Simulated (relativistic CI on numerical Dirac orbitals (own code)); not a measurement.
# Sensitivity of the levels of Bh23+ to α and to the nuclear radius

These numbers are calculated, not measured: Dirac-Coulomb-Breit CI, separate exchange-only KLI orbitals for each configuration, derivatives by finite differences, unscaled Slater integrals, QED left out (own radial code, finite nucleus).

Configuration list (outside the closed core [Xe] 4f14 5d10): 5f4 6s2, 5f6, 5f5 6s, 5f3 6s2 7s, 5f2 6s2 7s2. The list is cut by size and lacks configurations that can hold low levels.

With x = (α/α₀)² − 1 an excitation energy changes as ω = ω₀ + qx; K = 2q/ω₀ is the relative enhancement. Terms are leading LS components, so labels can repeat. The field-shift factor is F = δν/δ⟨r²⟩ for the transition from the lowest level.

Lowest level 5f4 6s2 5I_4.

| Level | ω₀ (cm⁻¹) | q (cm⁻¹) | K | F (GHz/fm²) |
| --- | --- | --- | --- | --- |
| 5f4 6s2 3F_2 | 22355.5 | -4272 | -0.382 | -1.35 |
| 5f4 6s2 5I_5 | 30964.7 | 33290 | 2.15 | 22 |
| 5f4 6s2 5I_4 | 45978.3 | 26990 | 1.17 | 20 |
| 5f4 6s2 5I_6 | 47128.9 | 38420 | 1.63 | 27.6 |
| 5f4 6s2 5F_1 | 48099.4 | 30560 | 1.27 | 22.4 |
| 5f4 6s2 3K_7 | 53384.4 | 33970 | 1.27 | 26.6 |
| 5f4 6s2 3G_3 | 54558.5 | 30920 | 1.13 | 21.5 |
| 5f4 6s2 5G_2 | 55815.1 | 30310 | 1.09 | 21.9 |
| 5f4 6s2 3K_8 | 57338.5 | 31220 | 1.09 | 25.3 |
| 5f4 6s2 5G_3 | 58134.2 | 31040 | 1.07 | 20.3 |
| 5f4 6s2 5S_2 | 61552.5 | 34460 | 1.12 | 22.7 |
| 5f4 6s2 3P_0 | 62283.5 | 8471 | 0.272 | -48.6 |
| 5f4 6s2 3G_5 | 69621.6 | 35240 | 1.01 | 25.8 |

At this charge transitions that keep the count of f electrons are usually good to a few per cent. Terms inside the open d or f shell come out 10 to 20 % too wide with unscaled integrals. Levels that differ in their count of f electrons can be misplaced by several ten thousand cm⁻¹, since the correlation energy of f electrons is missing or only estimated; rates across such gaps can be off by orders of magnitude.
